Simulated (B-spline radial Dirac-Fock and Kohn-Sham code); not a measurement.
Scattering functions of Cm⁵⁰⁺

System: Cm⁵⁰⁺, configuration [Kr] 4d10.

Method: relativistic Hartree-Fock (Dirac-Fock) wave functions, averaged over the configuration. Computed with an atomic code on a B-spline grid. f₀ is the Fourier transform of the spherical electron density, S the Waller-Hartree incoherent function, and s = sin θ/λ. The electron scattering factor follows from the Mott-Bethe formula f_e = 0.023934 Å⁻¹·(Z − f₀)/s².

```tsv
s (Å⁻¹)	f₀	S	f_e (Å)
0	46.000	0.000	–
0.06	45.941	0.048	332.806
0.07	45.920	0.065	244.614
0.09	45.868	0.107	148.130
0.11	45.804	0.160	99.289
0.14	45.683	0.259	61.444
0.17	45.533	0.380	41.795
0.21	45.291	0.575	27.521
0.27	44.837	0.939	16.798
0.33	44.279	1.380	11.367
0.41	43.386	2.075	7.491
0.51	42.055	3.088	4.964
0.64	40.029	4.576	3.271
0.79	37.396	6.427	2.247
0.99	33.647	8.942	1.523
1.22	29.390	11.723	1.071
1.52	24.497	15.066	0.741
1.89	19.969	18.790	0.509
2.35	16.413	22.818	0.345
2.92	13.715	26.735	0.231
3.63	11.043	30.205	0.154
4.52	8.160	33.320	0.103
5.62	5.931	36.171	0.068
```

f₀ starts at the number of electrons, 46, and has fallen to half at s ≈ 1.64 Å⁻¹. The sum of ⟨r²⟩ over the electrons is 2.209 bohr². For an ion f_e diverges as s goes to zero, because of the net charge.
